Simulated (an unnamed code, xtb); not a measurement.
## Relaxing a trial structure of CH3Cl2In

The starting geometry of this gas-phase singlet has its atoms placed at random.

```yaml
atoms:
  - { symbol: C, position_ang: [-1.2318, -0.5913, -0.3946] }
  - { symbol: Cl, position_ang: [-0.5573, 0.4733, -1.6359] }
  - { symbol: Cl, position_ang: [0.8705, -1.1835, -1.1174] }
  - { symbol: In, position_ang: [0.8701, 0.7356, 0.0036] }
  - { symbol: H, position_ang: [-1.0552, 1.0587, 0.8254] }
  - { symbol: H, position_ang: [-0.3192, -1.7907, -0.6395] }
  - { symbol: H, position_ang: [0.9808, -1.9492, 0.1849] }
```

Problem. One run relaxed it with r2SCAN-D4/def2-SVP. What is a likely outcome?

Solution. It ends as a structure given below by its coordinates. Distances that change by over a tenth: C1–In4 (2.52 → 4.03 Å), Cl2–In4 (2.19 → 3.10 Å), Cl3–In4 (2.22 → 2.47 Å). Contacts that open: Cl2–Cl3 (2.25 → 3.80 Å), Cl3–H6 (1.42 → 4.18 Å), Cl3–H7 (1.51 → 2.54 Å), In4–H5 (2.12 → 4.72 Å). Contacts that close: C1–H5 (2.06 → 1.10 Å), C1–H6 (1.53 → 1.10 Å), C1–H7 (2.66 → 1.10 Å).

The energy falls by 16.90 eV over 43 steps:

| step | E − E(last) (eV) |
| --- | --- |
| 1 | 16.896 |
| 6 | 4.188 |
| 10 | 3.499 |
| 15 | 2.431 |
| 20 | 2.397 |
| 24 | 2.327 |
| 29 | 0.925 |
| 34 | 0.053 |
| 38 | 0.001 |
| 43 | 0.000 |

Final geometry (Å):

```xyz
7

C    -1.0784   -0.7191   -0.1462
Cl   -0.7047    0.7556   -1.1140
Cl    2.4081   -1.2034   -0.1391
In    2.3741    0.8829   -1.4646
H    -1.5906   -0.3936    0.7664
H    -1.7279   -1.3577   -0.7558
H    -0.1226   -1.2119    0.0799
```

From the same start GFN2-xTB ends elsewhere, differing in C1–H7 (4.61 against 1.10 Å here), Cl2–In4 (2.60 against 3.10 Å here), Cl3–H7 (1.27 against 2.54 Å here).

From so rough a start the end depends on the optimiser's path, so another program may land elsewhere. No frequencies were run, so the end isn't proven a minimum. Atoms past krypton carry core potentials, without spin–orbit terms. Run with the unnamed code, 5.7 min on 1 thread of AMD EPYC (Zen 3), on a shared host.
